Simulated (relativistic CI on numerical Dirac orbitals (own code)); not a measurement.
Calculated at this level of theory: Dirac equation for one electron, model QED (radiative potential, 1s self-energy scaled to tabulated hydrogen-like ionisation energies) (own radial code, finite nucleus).

Configuration list: 1s, 2s, 2p, 3s, 3p, 3d, 4s, 4p, 4d, 4f, 5s, 5p, 5d, 5f, 5g, 6s, 6p, 6d. Levels of other configurations are missing.

Outline of the computed level scheme of Hs CVIII. Lowest level of each configuration: 1s ²S1/2 at 0 eV; 2p ²P°1/2 at 143265 eV; 2s ²S1/2 at 143527 eV; 3p ²P°1/2 at 173216 eV; 3s ²S1/2 at 173292 eV; 3d ²D3/2 at 176291 eV; 4p ²P°1/2 at 183207 eV; 4s ²S1/2 at 183238 eV; 4d ²D3/2 at 184477 eV.

Some strong electric-dipole decays among the lowest 14 levels: 2p ²P°1/2 → 1s ²S1/2 (9.0e+16 s⁻¹); 2p ²P°3/2 → 1s ²S1/2 (6.9e+16 s⁻¹); 3p ²P°3/2 → 1s ²S1/2 (2.0e+16 s⁻¹); 3p ²P°1/2 → 1s ²S1/2 (1.8e+16 s⁻¹); 3d ²D3/2 → 2p ²P°1/2 (9.3e+15 s⁻¹); 3d ²D5/2 → 2p ²P°3/2 (8.5e+15 s⁻¹); 4p ²P°3/2 → 1s ²S1/2 (8.5e+15 s⁻¹); 4p ²P°1/2 → 1s ²S1/2 (6.3e+15 s⁻¹).

A run of the calculation behind this needed 2.3 s (wall time) on one thread (processor not recorded).
